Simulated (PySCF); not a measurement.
PySCF input (CCSD(T)/cc-pVDZ):

```python
from pyscf import gto, scf, mp, cc as ccmod

mol = gto.M(
    atom='''
    Cl   -1.70065562   -0.32158786    0.05694345
    Si    0.00102501    0.63883195   -0.00618000
    Cl    1.69961322   -0.32808452   -0.05065858
    H     0.00337071    2.10078307   -0.02032277
    ''',
    basis='cc-pvdz',
    charge=1,
    spin=0,
    verbose=4,
)

mf = scf.RHF(mol)
mf.conv_tol = 1e-10
mf.max_cycle = 100
mf.kernel()
mp2 = mp.MP2(mf, frozen=15).run()
cc = ccmod.CCSD(mf, frozen=15)
cc.max_cycle = 100
cc.kernel()
et = cc.ccsd_t()
print(f'E(CCSD(T)) = {cc.e_tot + et:.9f}')
```

Output:

```
PySCF version 2.14.0

[INPUT] verbose = 4
[INPUT] num. atoms = 4
[INPUT] num. electrons = 48
[INPUT] charge = 1
[INPUT] spin (= nelec alpha-beta = 2S) = 0
[INPUT] symmetry False subgroup None
[INPUT] Mole.unit = angstrom
[INPUT] Symbol           X                Y                Z      unit          X                Y                Z       unit  Magmom
[INPUT]  1 Cl    -1.700655620000  -0.321587860000   0.056943450000 AA   -3.213773354002  -0.607712980385   0.107607525088 Bohr   0.0
[INPUT]  2 Si     0.001025010000   0.638831950000  -0.006180000000 AA    0.001936988175   1.207217425122  -0.011678507450 Bohr   0.0
[INPUT]  3 Cl     1.699613220000  -0.328084520000  -0.050658580000 AA    3.211803503490  -0.619989888509  -0.095730842059 Bohr   0.0
[INPUT]  4 H      0.003370710000   2.100783070000  -0.020322770000 AA    0.006369718745   3.969904649423  -0.038404469393 Bohr   0.0

nuclear repulsion = 184.935819699206
number of shells = 18
number of NR pGTOs = 130
number of NR cGTOs = 59
basis = cc-pvdz
ecp = {}

******** <class 'pyscf.scf.hf.RHF'> ********
method = RHF
initial guess = minao
damping factor = 0
level_shift factor = 0
DIIS = <class 'pyscf.scf.diis.CDIIS'>
diis_start_cycle = 1
diis_space = 8
diis_damp = 0
SCF conv_tol = 1e-10
SCF conv_tol_grad = None
SCF max_cycles = 100
direct_scf = True
direct_scf_tol = 1e-13
Set gradient conv threshold to 1e-05
Initial guess from minao.
init E= -1208.9765679346
  HOMO = -0.422560874753887  LUMO = -0.0297477368085475  gap/eV = 10.68899
cycle= 1 E= -1208.20277839421  delta_E= 0.774  |g|= 0.498  |ddm|= 1.58
  HOMO = -0.719795938169085  LUMO = -0.286864707586981  gap/eV = 11.78066
cycle= 2 E= -1208.27973187676  delta_E= -0.077  |g|= 0.24  |ddm|= 0.773
  HOMO = -0.714832640726313  LUMO = -0.212413265727096  gap/eV = 13.67153
cycle= 3 E= -1208.29791797833  delta_E= -0.0182  |g|= 0.0317  |ddm|= 0.228
  HOMO = -0.705792479443041  LUMO = -0.204693785833358  gap/eV = 13.63559
cycle= 4 E= -1208.29836854763  delta_E= -0.000451  |g|= 0.00758  |ddm|= 0.0441
  HOMO = -0.708159230510583  LUMO = -0.205444211724461  gap/eV = 13.67957
cycle= 5 E= -1208.29840429062  delta_E= -3.57e-05  |g|= 0.00207  |ddm|= 0.0121
  HOMO = -0.708025916301684  LUMO = -0.205648448649209  gap/eV = 13.67039
cycle= 6 E= -1208.29840786599  delta_E= -3.58e-06  |g|= 0.000522  |ddm|= 0.00429
  HOMO = -0.7080999813821  LUMO = -0.205622434921519  gap/eV = 13.67311
cycle= 7 E= -1208.29840814998  delta_E= -2.84e-07  |g|= 0.000106  |ddm|= 0.00134
  HOMO = -0.708095241642241  LUMO = -0.205616285294993  gap/eV = 13.67315
cycle= 8 E= -1208.29840816011  delta_E= -1.01e-08  |g|= 2.27e-05  |ddm|= 0.000256
  HOMO = -0.708095478159683  LUMO = -0.205616404137128  gap/eV = 13.67315
cycle= 9 E= -1208.29840816048  delta_E= -3.67e-10  |g|= 6.57e-06  |ddm|= 3.86e-05
  HOMO = -0.708095232322991  LUMO = -0.20561687315122  gap/eV = 13.67313
cycle= 10 E= -1208.29840816052  delta_E= -4.77e-11  |g|= 1.45e-06  |ddm|= 1.33e-05
  HOMO = -0.708095074505009  LUMO = -0.205616808662458  gap/eV = 13.67313
Extra cycle  E= -1208.29840816052  delta_E= 3.18e-12  |g|= 6.59e-07  |ddm|= 2.45e-06
converged SCF energy = -1208.29840816052

******** <class 'pyscf.mp.mp2.RMP2'> ********
nocc = 9, nmo = 44
frozen orbitals 15
E(RMP2) = -1208.64463454229  E_corr = -0.346226381768505
E(SCS-RMP2) = -1208.63604330579  E_corr = -0.337635145270354
E_corr(same-spin) = -0.0898113609829065
E_corr(oppo-spin) = -0.256415020785599

******** <class 'pyscf.cc.ccsd.CCSD'> ********
CC2 = 0
CCSD nocc = 9, nmo = 44
frozen orbitals 15
max_cycle = 100
direct = 0
conv_tol = 1e-07
conv_tol_normt = 1e-05
diis_space = 6
diis_start_cycle = 0
diis_start_energy_diff = 1e+09
Init t2, MP2 energy = -1208.64463454182  E_corr(MP2) -0.346226381298627
Init E_corr(CCSD) = -0.34622638129891
cycle = 1  E_corr(CCSD) = -0.368499332689405  dE = -0.0222729514  norm(t1,t2) = 0.052759
cycle = 2  E_corr(CCSD) = -0.376019887952887  dE = -0.00752055526  norm(t1,t2) = 0.0166538
cycle = 3  E_corr(CCSD) = -0.37745494305273  dE = -0.0014350551  norm(t1,t2) = 0.00911754
cycle = 4  E_corr(CCSD) = -0.37883965181143  dE = -0.00138470876  norm(t1,t2) = 0.0037938
cycle = 5  E_corr(CCSD) = -0.378646603462838  dE = 0.000193048349  norm(t1,t2) = 0.00112959
cycle = 6  E_corr(CCSD) = -0.378643745362563  dE = 2.85810027e-06  norm(t1,t2) = 0.000243622
cycle = 7  E_corr(CCSD) = -0.378652858658849  dE = -9.11329629e-06  norm(t1,t2) = 8.27702e-05
cycle = 8  E_corr(CCSD) = -0.378653671267653  dE = -8.12608804e-07  norm(t1,t2) = 1.77678e-05
cycle = 9  E_corr(CCSD) = -0.378653315474466  dE = 3.55793187e-07  norm(t1,t2) = 6.16114e-06
cycle = 10  E_corr(CCSD) = -0.378653193985777  dE = 1.21488689e-07  norm(t1,t2) = 1.90897e-06
cycle = 11  E_corr(CCSD) = -0.378653138520002  dE = 5.54657743e-08  norm(t1,t2) = 5.79872e-07
CCSD converged
E(CCSD) = -1208.67706129904  E_corr = -0.3786531385200025
CCSD(T) correction = -0.0102724148734646
E(CCSD(T)) = -1208.687333714
```
